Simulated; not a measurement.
Reactions of `NC#[C][GeH3]`.

Program: an electronic-structure code. Geometries: PBE0-D4/def2-TZVP. ΔE: electronic, gas phase. CCSD(T)/CBS adds triple-zeta CCSD(T) − MP2 to the extrapolated MP2 energy (def2 sets, frozen cores). This one scheme is used for every species. DFT in def2-TZVPP. For Ge outer-core shells are correlated without core-valence functions, which leaves a few kJ/mol of doubt a bond. Scalar relativity is left out up to krypton. One conformer a species, not always the lowest.

```tsv
reaction	CCSD(T)/CBS(def2) (kJ/mol)
`NC#[C][GeH3]` + `OB(O)O` → `OB(O)[O][GeH3]` + `C#CN`	-5
`NC#[C][GeH3]` + H₂O → `OC#[C][GeH3]` + NH₃	?
`NC#[C][GeH3]` + `[SiH3]O[SiH](Cl)Cl` → `Cl[SiH](Cl)[O][GeH3]` + `NC#C[SiH3]`	40
`NC#[C][GeH3]` + `[CH3][Al]([OH])[F]` → `[CH3][Al]([F])[O][GeH3]` + `C#CN`	-11
`NC#[C][GeH3]` → `[CH3][GeH]1[CH]=[N]1`	-22
```

(1) Fill in the missing values. (Best estimate.)

Largest T1 diagnostic: 0.015, for `[CH3][GeH]1[CH]=[N]1`.

Answers

(1) The program gave: `NC#[C][GeH3]` + H₂O → `OC#[C][GeH3]` + NH₃: +40.9 kJ/mol.

Wall-clock times of runs on species here: PBE0-D4/def2-TZVP vibrational analysis (11 runs), 0.8 s to 2.7 min each. They ran on 2 to 4 threads of various AMD EPYC, Arm Neoverse and Intel Xeon processors (where recorded). Some shared hosts; development build.
